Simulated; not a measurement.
Reactions of `F[SiH](F)[SiH3]`.

Isolated molecules relaxed with PBE0-D4/def2-TZVP; ΔE leaves out vibrations. CCSD(T)/CBS adds triple-zeta CCSD(T) − MP2 to the extrapolated MP2 energy (def2 sets, frozen cores). This one scheme is used for every species. No spin–orbit coupling; open shells (•) take unrestricted orbitals. For Ge outer-core shells are correlated without core-valence functions, which leaves a few kJ/mol of doubt a bond. Scalar relativity is left out up to krypton. One conformer a species, not always the lowest.

```
                                                       reaction  CCSD(T)/CBS(def2) (kJ/mol)
                      `F[SiH](F)[SiH3]` → `F[SiH2]F` + `[SiH2]`                         224
        `F[SiH](F)[SiH3]` + `OC=S` → `F[SiH]([SiH3])OC=S` + H–F                           ?
      `F[SiH](F)[SiH3]` + `[SiH3]`• → `F[SiH](F)[SiH2]`• + SiH₄                           ?
                            `F[SiH](F)[SiH3]` → `F[Si]F` + SiH₄                         129
              `F[SiH](F)[SiH3]` + PH₃ → `F[SiH]([SiH3])P` + H–F                           ?
  `F[SiH](F)[SiH3]` + `C=CBC=C` → `C=C[SiH2][SiH](F)F` + `BC=C`                          29
                 `F[SiH](F)[SiH3]` + H₂ → `F[SiH2][SiH3]` + H–F                         127
           `F[SiH](F)[SiH3]` + CH₃OH → `CO[SiH](F)[SiH3]` + H–F                          33
                       `F[SiH](F)[SiH3]` → `F[SiH3]` + `F[SiH]`                         215
`F[SiH](F)[SiH3]` + `[OH][GeH]` → `[SiH3][O][GeH]` + `F[SiH2]F`                        -104
```

Problem. Fill in the missing values. (Estimate.)

Solution. The program gave: `F[SiH](F)[SiH3]` + `OC=S` → `F[SiH]([SiH3])OC=S` + H–F: +49.8 kJ/mol; `F[SiH](F)[SiH3]` + `[SiH3]`• → `F[SiH](F)[SiH2]`• + SiH₄: -14.1 kJ/mol; `F[SiH](F)[SiH3]` + PH₃ → `F[SiH]([SiH3])P` + H–F: +120.9 kJ/mol.

Largest T1 diagnostic: 0.018, for `OC=S`.

Wall times of runs on species here (2 to 12 atoms): PBE0-D4/def2-TZVP relaxation (23 runs), 0.15 s to 4.7 min each on 2 to 4 threads, plus one NVIDIA H100 GPU for one of the runs; PBE0-D4/def2-TZVP vibrational analysis (21 runs), 0.15 s to 4.2 min each on 2 to 4 threads. They ran on various AMD EPYC, Arm Neoverse and Intel Xeon processors (where recorded). Some hosts and some GPUs were shared, and the program was a development build.
